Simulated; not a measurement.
Telling isomers of ClH2O2Si− apart by their spectra

These gas-phase data were calculated for one isomer of ClH2O2Si− at PBE0-D3(BJ)/def2-SVPD (harmonic, unscaled wavenumbers; equilibrium rotational constants with average atomic masses):

| Property | Result |
| --- | --- |
| rotational constants | 6.883, 3.251, 2.418 GHz |
| all wavenumbers above 1500 cm⁻¹ | 3912, 2176 |

Candidates:

(1) `O[Si-](O)Cl`, a singlet
(2) `[O-][Si@H](O)Cl`, a singlet

Task: Assign the data to one candidate and say why.

Result: Candidate (2). The band at 2176 cm⁻¹ lies where the Si–H stretch is expected; (1) has no mode between 2000 and 2380 cm⁻¹.

The same quantities for all candidates:

```tsv
	rotational constants (GHz)	wavenumbers above 1500 cm⁻¹	E above the lowest, PBE0-D3(BJ)/def2-SVPD (kcal/mol)
(1)	6.413, 3.085, 2.467	3879, 3854	10.8
(2)	6.883, 3.251, 2.418	3912, 2176	0.0
```

Harmonic stretches to hydrogen usually lie a few per cent above observed fundamentals. Each candidate is one conformer. Programs: an electronic-structure code.

Time and hardware: 4 timed runs behind this (inputs of 6 atoms) took 23 to 60 s of wall time each, on 2 threads of Arm Neoverse V1. Launch command: `dft run input.yaml --threads 2 --pin off --max-ram 4350MiB --events-out events.jsonl --progress --plain --runs-dir runs`. The hosts were shared, and the program was a development build.
